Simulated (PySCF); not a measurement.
In(H)2(Me)(HOMe) (C2H9InO), SMILES CO.[CH3][InH2] (of its parts, which are bonded in the computed structure), neutral, multiplicity 1.

Coordinates come from a PBE0-D3(BJ)/def2-SVP optimisation. The structure was generated by enumeration; whether it is a known compound was not checked. The def2 effective core potentials stand for the cores of In; spin–orbit coupling is left out.

Two levels are set side by side: TDDFT-PBE/def2-SVPD (PySCF) and TDDFT-LC-ωPBE/def2-SVPD (PySCF). Vertical, same geometry. The lowest singlet is HOMO→LUMO 100 % with PBE and HOMO→LUMO+1 50 %, HOMO→LUMO 30 % with the other functional; states are paired by order. Differences are taken from unrounded values.

```
quantity                               TDDFT-LC-ωPBE  TDDFT-PBE  TDDFT-PBE minus TDDFT-LC-ωPBE
-------------------------------------  -------------  ---------  -----------------------------
lowest singlet excitation (eV)                  6.21       4.67                          -1.55
lowest triplet excitation (TDA) (eV)            5.75       4.52                          -1.23
first bright state (f over 0.05) (eV)           7.31       6.32                          -0.99
its oscillator strength                         0.05       0.11                           0.05
```

Functionals without exact exchange tend to place singlet excitations lower, as here. Differences between two approximate levels are no errors against the true value.

Rough cost on one machine, each run with all the roots and properties that it gave: TDDFT-LC-ωPBE against TDDFT-PBE about 6 times.
